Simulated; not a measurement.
Harmonic frequencies (cm⁻¹) at PBE0-D4/def2-TZVP from the program: 63, 64, 66, 144, 144, 151, 165, 165, 434, 456, 456, 497, 497, 508, 538, 593, 593, 766, 1147, 1148, 1162, 1400, 1407, 1407, 1410, 1410, 1415, 3017, 3017, 3019, 3111, 3111, 3112, 3120, 3121, 3121.

Q: Which molecule is it?
A. `[NH2][Ti]([NH2])([OH])[OH]`
B. `[CH3][Ti]([OH])([OH])[OH]`
C. `[CH3][Ti]([CH3])([CH3])[F]`
D. `[OH][Ti]([OH])([OH])[SH]`

A: C.

Wall times of runs on species here: PBE0-D4/def2-TZVP vibrational analysis (4 runs), 2.5 to 2.9 min each. They ran on 4 to 8 threads of Arm Neoverse V1 or Arm Neoverse V2 (where recorded). Some shared hosts; development build.
